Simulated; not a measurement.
Ionisation ladder of polonium, from Po I to Po VII. Each ion is in the ground configuration listed by NIST, and IE = E(next ion) - E(this ion). Calculated with a radial shooting solver on a logarithmic mesh with Libxc functionals: non-relativistic Kohn-Sham, PBE, spin-unpolarised, spherical densities, point nucleus; relativity is left out, which matters for an element this heavy.

[
 {"species": "Po I", "configuration": "[Hg] 6p4", "E (hartree)": "-20680.2321", "IE, Delta-SCF (eV)": "9.302", "-e(HOMO) (eV)": "5.772", "HOMO": "6p", "IE, NIST (eV)": "8.418", "kind": "exp.", "error (eV)": "+0.884"},
 {"species": "Po II", "configuration": "[Hg] 6p3", "E (hartree)": "-20679.8902", "IE, Delta-SCF (eV)": "16.914", "-e(HOMO) (eV)": "12.981", "HOMO": "6p", "IE, NIST (eV)": "19", "kind": "semi-emp.", "error (eV)": "-2.386"},
 {"species": "Po III", "configuration": "[Hg] 6p2", "E (hartree)": "-20679.2687", "IE, Delta-SCF (eV)": "25.193", "-e(HOMO) (eV)": "20.956", "HOMO": "6p", "IE, NIST (eV)": "27", "kind": "semi-emp.", "error (eV)": "-2.107"},
 {"species": "Po IV", "configuration": "[Hg] 6p1", "E (hartree)": "-20678.3428", "IE, Delta-SCF (eV)": "34.001", "-e(HOMO) (eV)": "29.518", "HOMO": "6p", "IE, NIST (eV)": "36", "kind": "theory", "error (eV)": "-1.999"},
 {"species": "Po V", "configuration": "[Hg]", "E (hartree)": "-20677.0933", "IE, Delta-SCF (eV)": "53.376", "-e(HOMO) (eV)": "48.098", "HOMO": "6s", "IE, NIST (eV)": "57", "kind": "theory", "error (eV)": "-3.624"},
 {"species": "Po VI", "configuration": "[Xe] 4f14 5d10 6s1", "E (hartree)": "-20675.1318", "IE, Delta-SCF (eV)": "64.203", "-e(HOMO) (eV)": "58.723", "HOMO": "6s", "IE, NIST (eV)": "69", "kind": "theory", "error (eV)": "-4.897"},
 {"species": "Po VII", "configuration": "[Xe] 4f14 5d10", "E (hartree)": "-20672.7723", "IE, Delta-SCF (eV)": "112.29", "-e(HOMO) (eV)": "102.94", "HOMO": "5d", "IE, NIST (eV)": "108", "kind": "theory", "error (eV)": "+4.3"}
]

Reference values: NIST Atomic Spectra Database (exp. = measured, semi-emp. = semi-empirical, theory = theoretical value adopted there). Errors are taken from the NIST values before rounding. The ionisation energy per charge of the ion left behind rises most, in proportion, at Po VII ([Xe] 4f14 5d10), from 10.701 to 16.041 eV. Against the entries that are not theoretical the mean signed error is -3.2 % and the largest -12.4 %. Relativity is left out here, which matters for elements this heavy. Spin polarisation and multiplet splitting are left out, so open shells lie too high by an amount that depends on their filling.

Beside tabulated values, note that spin-unpolarised runs miss the spin-polarisation part of the exchange energy of open shells.

Run times: 8 timed runs behind this needed 0.1 to 2.8 s of wall time each (median 0.11 s), on one thread (processor not recorded).
